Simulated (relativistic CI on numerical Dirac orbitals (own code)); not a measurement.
**Electric-dipole lines of Fm⁶⁸⁺**

Method of calculation: Dirac-Coulomb-Breit CI, orbitals from a KLI potential per configuration, QED by a radiative potential, unscaled Slater integrals (own radial code, finite nucleus).

Configurations in the expansion (outside the closed core [Ar] 3d10): 4s²4p², 4s²4p4d, 4s4p³, 4s²4d², 4p⁴, 4s²4p4f, 4s4p²4d, 4s²4f², 4s4p²4f, 4p²4d², 4s²4d4f, 4s4p4d², 4p³4d, 4p²4f², 4s4p4d4f, 4p³4f. Levels of other configurations are missing.

| λ vac (Å) | Lower | Upper | A (s⁻¹) | gf | Branching (%) |
| --- | --- | --- | --- | --- | --- |
| 15.972 | 4s²4p4d ³F°2 [6] | 4s²4d² ³F2 [60] | 7.92e+12 | 1.51e+00 | 41.1 |
| 16.099 | 4s4p²4d ³D1 [10] | 4s4p4d² ³D°1 [93] | 1.88e+13 | 2.19e+00 | 98.4 |
| 16.136 | 4s4p²4d ³D2 [11] | 4s4p4d² ³D°2 [95] | 2.02e+13 | 3.94e+00 | 88.0 |
| 16.154 | 4s²4p² ³P0 [1] | 4s²4p4d ³D°1 [7] | 1.89e+13 | 2.22e+00 | 99.8 |
| 16.195 | 4s²4p² ³P1 [2] | 4s²4p4d ³P°1 [29] | 1.25e+13 | 1.48e+00 | 87.5 |
| 16.218 | 4s4p³ ¹P°1 [5] | 4s4p²4d ³F2 [52] | 1.04e+13 | 2.06e+00 | 46.1 |
| 16.257 | 4s²4p² ³P1 [2] | 4s²4p4d ³D°2 [26] | 6.72e+12 | 1.33e+00 | 39.6 |
| 16.275 | 4s²4p4f ³G4 [20] | 4s²4d4f ³H°5 [175] | 1.24e+13 | 5.40e+00 | 96.4 |
| 16.278 | 4s4p³ ³P°2 [4] | 4s4p²4d ³D2 [48] | 1.42e+13 | 2.82e+00 | 93.3 |
| 16.281 | 4s4p³ ¹P°1 [5] | 4s4p²4d ³D1 [51] | 1.77e+13 | 2.11e+00 | 77.5 |
| 16.353 | 4s4p³ ³P°2 [4] | 4s4p²4d ³D3 [46] | 8.48e+12 | 2.38e+00 | 72.0 |
| 16.357 | 4s²4p² ¹D2 [3] | 4s²4p4d ³F°3 [27] | 1.10e+13 | 3.09e+00 | 100.0 |
| 16.394 | 4s²4p² ¹D2 [3] | 4s²4p4d ³D°2 [26] | 1.02e+13 | 2.06e+00 | 60.3 |
| 16.412 | 4s²4p4f ³G3 [16] | 4s²4d4f ³H°4 [157] | 1.38e+13 | 5.02e+00 | 98.3 |
| 16.525 | 4s²4p4d ³F°3 [9] | 4s²4d² ¹G4 [76] | 9.04e+12 | 3.33e+00 | 98.5 |
| 16.651 | 4s²4p4d ³D°1 [7] | 4s²4d² ³F2 [60] | 1.06e+13 | 2.20e+00 | 54.9 |
| 17.987 | 4s²4p4d ³F°3 [9] | 4s4p²4d ¹F3 [70] | 5.82e+12 | 1.98e+00 | 72.2 |
| 18.016 | 4s²4p4d ³F°2 [6] | 4s4p²4d ³G3 [50] | 7.01e+12 | 2.39e+00 | 61.7 |
| 18.047 | 4s²4p² ¹D2 [3] | 4s4p³ ³S°1 [25] | 8.38e+12 | 1.23e+00 | 67.1 |
| 18.056 | 4s²4p4d ³F°3 [27] | 4s4p²4d ³F3 [180] | 1.21e+13 | 4.16e+00 | 48.2 |
| 18.119 | 4s4p²4d ³D2 [11] | 4p³4d ³F°3 [77] | 6.12e+12 | 2.11e+00 | 93.7 |
| 18.127 | 4s²4p² ¹D2 [3] | 4s4p³ ¹D°2 [24] | 9.18e+12 | 2.26e+00 | 98.5 |
| 18.166 | 4s²4p4f ³D3 [19] | 4s4p²4f ³F°4 [148] | 7.06e+12 | 3.15e+00 | 73.0 |
| 18.228 | 4s²4p4d ³D°1 [7] | 4s4p²4d ³F2 [52] | 9.73e+12 | 2.42e+00 | 43.0 |
| 18.398 | 4s²4p4d ³F°3 [9] | 4s4p²4d ³F4 [64] | 4.55e+12 | 2.08e+00 | 77.8 |
| 18.426 | 4s²4p4d ³P°2 [8] | 4s4p²4d ³D3 [63] | 8.00e+12 | 2.85e+00 | 88.1 |
| 33.498 | 4s²4p² ³P2 [12] | 4s²4p4d ³D°3 [37] | 2.50e+12 | 2.95e+00 | 99.2 |
| 34.338 | 4s²4p² ³P1 [2] | 4s²4p4d ³P°2 [8] | 1.25e+12 | 1.10e+00 | 87.9 |
| 34.554 | 4s4p³ ³P°2 [4] | 4s4p²4d ³D3 [14] | 1.05e+12 | 1.31e+00 | 92.7 |
| 34.783 | 4s²4p² ¹D2 [3] | 4s²4p4d ³F°3 [9] | 1.10e+12 | 1.40e+00 | 100.0 |

Terms are leading LS components. Brackets give the number of a level in order of energy, since labels repeat. The list gives strong lines, with weight on those to low levels, without lines whose two gauges differ by over a factor of 2.5, among the lowest 200 of 878 levels, so that lines to higher ones, which can be the strongest, are missing. Levels whose partners in the same complex of configurations lie outside the list can be far off, and so can their lines. Rates are taken at the computed energies, electric ones in the length gauge.

At this charge energies of transitions that change n are usually good to better than 1 %, and those within a shell (Δn = 0) to a few per cent.

LS names give the leading component of a level, which can be under half, so a name can repeat, a term be missing and a line seem to break the LS rules.

The calculation behind this took 1.5 s (wall time) on one thread (processor not recorded).
